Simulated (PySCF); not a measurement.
## (H2Al-mu-Me)2: 4 charge schemes on one density

Species: (H2Al-mu-Me)2, C₂H₁₀Al₂.
Z-matrix (Å and degrees, PBE0-D3(BJ)/def2-SVP geometry), rows numbered from 1:
```
Al
H   1  1.5875
H   1  1.5882  2  123.51
C   1  2.1354  2  103.04  3   124.96
Al  4  2.1304  1   74.73  2   117.01
H   5  1.5874  4  103.43  1  -116.89
H   5  1.5878  4  110.18  1   109.20
C   1  2.1325  2  110.19  3  -123.09
H   4  1.1071  1  141.40  2   171.24
H   4  1.1070  1   80.99  2   -93.22
H   4  1.0994  1  108.68  2    12.26
H   8  1.1068  1   81.71  2    37.37
H   8  1.1072  1  141.26  2   -59.19
H   8  1.0994  1  108.53  2   143.25
```

Density: PBE0/pcSseg-1 (pcSseg-2 on Al) (PySCF); schemes: Mulliken, IAO, Hirshfeld and ESP-fitted. Geometry: PBE0-D3(BJ)/def2-SVP; no solvent, vibrations or thermal averaging.

Task: Do the Mulliken, IAO, Hirshfeld and ESP-fitted schemes agree on where the charge is lowest?

Result: All schemes pick atoms of one kind: Mulliken C8 (-0.722); IAO C8 (-0.828); Hirshfeld C4 and C8 (-0.226); ESP-fitted C4 and C8 (-0.831).

Task: At which atom do the 4 schemes differ most?

Result: At C4 and C8: from -0.831 (ESP-fitted) to -0.226 e (Hirshfeld), 0.605 e apart.

Task: Tabulate the Mulliken, IAO, Hirshfeld and ESP-fitted charges.

Result: In e:

| atom | environment | Mulliken | IAO | Hirshfeld | ESP-fitted |
| --- | --- | --- | --- | --- | --- |
| Al1 | aluminium bonded to 2 C and 2 H | +0.493 | +0.676 | +0.384 | +0.692 |
| H2 | hydrogen on Al1 | -0.164 | -0.202 | -0.172 | -0.264 |
| H3 | hydrogen on Al1 | -0.162 | -0.202 | -0.171 | -0.265 |
| C4 | carbon bonded to 2 Al and 3 H | -0.720 | -0.827 | -0.226 | -0.831 |
| Al5 | aluminium bonded to 2 C and 2 H | +0.493 | +0.677 | +0.384 | +0.691 |
| H6 | hydrogen on Al5 | -0.164 | -0.202 | -0.172 | -0.263 |
| H7 | hydrogen on Al5 | -0.161 | -0.202 | -0.171 | -0.264 |
| C8 | carbon bonded to 2 Al and 3 H | -0.722 | -0.828 | -0.226 | -0.831 |
| H9 | hydrogen on C4 | +0.184 | +0.190 | +0.065 | +0.228 |
| H10 | hydrogen on C4 | +0.185 | +0.190 | +0.065 | +0.230 |
| H11 | hydrogen on C4 | +0.184 | +0.174 | +0.055 | +0.210 |
| H12 | hydrogen on C8 | +0.184 | +0.190 | +0.065 | +0.229 |
| H13 | hydrogen on C8 | +0.184 | +0.190 | +0.065 | +0.227 |
| H14 | hydrogen on C8 | +0.185 | +0.175 | +0.055 | +0.212 |

Mean size of the charges over all atoms: ESP-fitted 0.388 e, IAO 0.352 e, Mulliken 0.299 e, Hirshfeld 0.162 e. Each set sums to the total charge, 0, to within 0.001 e. The IAO scheme projects the occupied orbitals on a minimal set of polarised atomic orbitals and counts the electrons in each atom's part of it.

Task: How many electrons does the ESP-fitted scheme count on C8?

Result: Z − q = 6 − (-0.831) = 6.831.

Task: Sum the charges by element.

Result: 
| element | atoms | Mulliken | IAO | Hirshfeld | ESP-fitted |
| --- | --- | --- | --- | --- | --- |
| Al | 2 | +0.986 | +1.353 | +0.768 | +1.383 |
| H | 10 | +0.455 | +0.301 | -0.316 | +0.278 |
| C | 2 | -1.442 | -1.655 | -0.452 | -1.661 |

The PBE0/pcSseg-1 Al:pcSseg-2 NMR shielding run behind this (14 atoms in its input) needed 23 s (wall time) on one thread of Arm Neoverse V1, with a peak memory of 0.96 GiB. The host was shared with other jobs.
